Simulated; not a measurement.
Values are calculated unless marked as measured or tabulated.
Am2+, 93 electrons, occupied as [Rn] 5f6.5 7s0.5 (fractional occupations, a model configuration).

Code: a radial shooting solver on a logarithmic mesh with Libxc functionals. Model: scalar-relativistic Kohn-Sham, exchange-only B88, spin-polarised, spherical densities, finite nucleus; open shells are filled with parallel spins first (spin-orbit coupling, left out, can overturn this in heavy ions); Fermi nuclear charge, rms radius 5.9048 fm.

Energy parts (eV):
total: -826185.91
kinetic: 983906.35
electron-nucleus: -2101346.06
Hartree: 304751.96
exchange: -13498.15

Orbitals (lengths in bohr, moments of r in powers of bohr; <r^-3> diverges for s and p1/2; r(90%) holds 90 % of the orbital's charge):
| orbital | occ. | eigenvalue (eV) | <r^-3> | r(90%) |
|---|---|---|---|---|
| 1s up | 1 | -125424.7 | - | 0.0242 |
| 1s down | 1 | -125424.7 | - | 0.0242 |
| 2s up | 1 | -23757.16 | - | 0.0854 |
| 2s down | 1 | -23757.14 | - | 0.0854 |
| 2p up | 3 | -19526.65 | 54520 | 0.0840 |
| 2p down | 3 | -19526.63 | 54520 | 0.0840 |
| 3s up | 1 | -6071.128 | - | 0.207 |
| 3s down | 1 | -6070.419 | - | 0.207 |
| 3p up | 3 | -4905.272 | 13390 | 0.218 |
| 3p down | 3 | -4904.529 | 13390 | 0.218 |
| 3d up | 5 | -3939.599 | 1444 | 0.206 |
| 3d down | 5 | -3939.019 | 1445 | 0.206 |
| 4s up | 1 | -1585.791 | - | 0.435 |
| 4s down | 1 | -1585.323 | - | 0.435 |
| 4p up | 3 | -1205.212 | 3582 | 0.474 |
| 4p down | 3 | -1204.817 | 3580 | 0.474 |
| 4d up | 5 | -838.3270 | 354.4 | 0.503 |
| 4d down | 5 | -837.8888 | 354.3 | 0.503 |
| 4f up | 7 | -455.8595 | 80.32 | 0.515 |
| 4f down | 7 | -455.1634 | 80.32 | 0.515 |
| 5s up | 1 | -368.4301 | - | 0.884 |
| 5s down | 1 | -365.9989 | - | 0.881 |
| 5p up | 3 | -249.0947 | 875.6 | 1.01 |
| 5p down | 3 | -245.8852 | 885.6 | 1.00 |
| 5d up | 5 | -127.7628 | 71.36 | 1.20 |
| 5d down | 5 | -123.8041 | 72.43 | 1.20 |
| 6s up | 1 | -67.0443 | - | 1.95 |
| 6s down | 1 | -62.9712 | - | 1.98 |
| 6p up | 3 | -38.4848 | 140.3 | 2.46 |
| 6p down | 3 | -35.3118 | 131.8 | 2.51 |
| 5f up | 6.5 | -18.8400 | 7.581 | 2.06 |
| 7s up | 0.5 | -15.5885 | - | 4.83 |
| 5f down | 0 | -14.7640 | 7.318 | 2.19 |
| 7s down | 0 | -14.0055 | - | 4.98 |

The highest occupied level is 7s up at -15.588 eV. The spin density at the nucleus is 112.2 e/bohr^3 (1s 0.5, 2s -2.3, 3s -18.8, 4s 17.7, 5s -81.2, 6s 58.5, 7s 137.7). Spin moment in Bohr magnetons: 7. The electron density at the nucleus is 8.756e+06 e/bohr^3 (large components only). Summed over all electrons, <r^2> = 60.23 bohr^2, which gives a Langevin (diamagnetic) susceptibility term of -47.7 x 10^-6 cm^3/mol.

Timing: the run behind this took 0.35 s of wall time on one thread (processor not recorded).
